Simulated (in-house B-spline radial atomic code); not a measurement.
Inner levels of uranium as electrons are removed. A shift is the extra binding of the orbital against the neutral atom ([Rn] 5f5/2(3) 6d3/2(1) 7s2). The density at the nucleus is averaged over the nuclear charge. Computed with an all-electron radial atomic-structure program (B-spline basis): Dirac-Hartree-Fock, jj configuration that fills j = l - 1/2 first, finite nuclei.

A number in brackets counts the electrons of a j subshell.

```json
{"ion": "U73+", "configuration": "[Ar] 3d3/2(1)", "shift of 1s1/2 (eV)": "6192.05", "radius of 1s1/2 (bohr)": "0.013656", "Σ<r²> (bohr²)": "0.2289"}
{"ion": "U74+", "configuration": "[Ne] 3s2 3p6", "shift of 1s1/2 (eV)": "6440.47", "radius of 1s1/2 (bohr)": "0.013656", "Σ<r²> (bohr²)": "0.20945"}
{"ion": "U75+", "configuration": "[Ne] 3s2 3p1/2(2) 3p3/2(3)", "shift of 1s1/2 (eV)": "6687.96", "radius of 1s1/2 (bohr)": "0.013655", "Σ<r²> (bohr²)": "0.18394"}
{"ion": "U76+", "configuration": "[Ne] 3s2 3p1/2(2) 3p3/2(2)", "shift of 1s1/2 (eV)": "6937.46", "radius of 1s1/2 (bohr)": "0.013653", "Σ<r²> (bohr²)": "0.15882"}
{"ion": "U77+", "configuration": "[Ne] 3s2 3p1/2(2) 3p3/2(1)", "shift of 1s1/2 (eV)": "7188.99", "radius of 1s1/2 (bohr)": "0.013652", "Σ<r²> (bohr²)": "0.13408"}
{"ion": "U78+", "configuration": "[Ne] 3s2 3p1/2(2)", "shift of 1s1/2 (eV)": "7442.53", "radius of 1s1/2 (bohr)": "0.013651", "Σ<r²> (bohr²)": "0.10972"}
{"ion": "U79+", "configuration": "[Ne] 3s2 3p1/2(1)", "shift of 1s1/2 (eV)": "7741.05", "radius of 1s1/2 (bohr)": "0.013648", "Σ<r²> (bohr²)": "0.09005"}
{"ion": "U80+", "configuration": "[Ne] 3s2", "shift of 1s1/2 (eV)": "8042.23", "radius of 1s1/2 (bohr)": "0.013645", "Σ<r²> (bohr²)": "0.070704"}
{"ion": "U81+", "configuration": "[Ne] 3s1", "shift of 1s1/2 (eV)": "8310.65", "radius of 1s1/2 (bohr)": "0.013645", "Σ<r²> (bohr²)": "0.049094"}
{"ion": "U82+", "configuration": "[He] 2s2 2p6", "shift of 1s1/2 (eV)": "8580.94", "radius of 1s1/2 (bohr)": "0.013643", "Σ<r²> (bohr²)": "0.027764"}
{"ion": "U83+", "configuration": "[He] 2s2 2p1/2(2) 2p3/2(3)", "shift of 1s1/2 (eV)": "9163.82", "radius of 1s1/2 (bohr)": "0.013638", "Σ<r²> (bohr²)": "0.023897"}
{"ion": "U84+", "configuration": "[He] 2s2 2p1/2(2) 2p3/2(2)", "shift of 1s1/2 (eV)": "9751.5", "radius of 1s1/2 (bohr)": "0.013632", "Σ<r²> (bohr²)": "0.020108"}
{"ion": "U85+", "configuration": "[He] 2s2 2p1/2(2) 2p3/2(1)", "shift of 1s1/2 (eV)": "10344", "radius of 1s1/2 (bohr)": "0.013626", "Σ<r²> (bohr²)": "0.016395"}
{"ion": "U86+", "configuration": "[He] 2s2 2p1/2(2)", "shift of 1s1/2 (eV)": "10941.3", "radius of 1s1/2 (bohr)": "0.01362", "Σ<r²> (bohr²)": "0.012757"}
{"ion": "U87+", "configuration": "[He] 2s2 2p1/2(1)", "shift of 1s1/2 (eV)": "11702.6", "radius of 1s1/2 (bohr)": "0.013608", "Σ<r²> (bohr²)": "0.010185"}
{"ion": "U88+", "configuration": "[He] 2s2", "shift of 1s1/2 (eV)": "12471.9", "radius of 1s1/2 (bohr)": "0.013596", "Σ<r²> (bohr²)": "0.0076772"}
{"ion": "U89+", "configuration": "[He] 2s1", "shift of 1s1/2 (eV)": "13092.2", "radius of 1s1/2 (bohr)": "0.013595", "Σ<r²> (bohr²)": "0.004071"}
{"ion": "U90+", "configuration": "1s2", "shift of 1s1/2 (eV)": "13716.5", "radius of 1s1/2 (bohr)": "0.013588", "Σ<r²> (bohr²)": "0.00051793"}
{"ion": "U91+", "configuration": "1s1", "shift of 1s1/2 (eV)": "15641.9", "radius of 1s1/2 (bohr)": "0.013516", "Σ<r²> (bohr²)": "0.00025614"}
```

Time and hardware: 20 timed runs behind this took 0.11 to 1.8 s of wall time each (median 0.21 s), on one thread (processor not recorded).
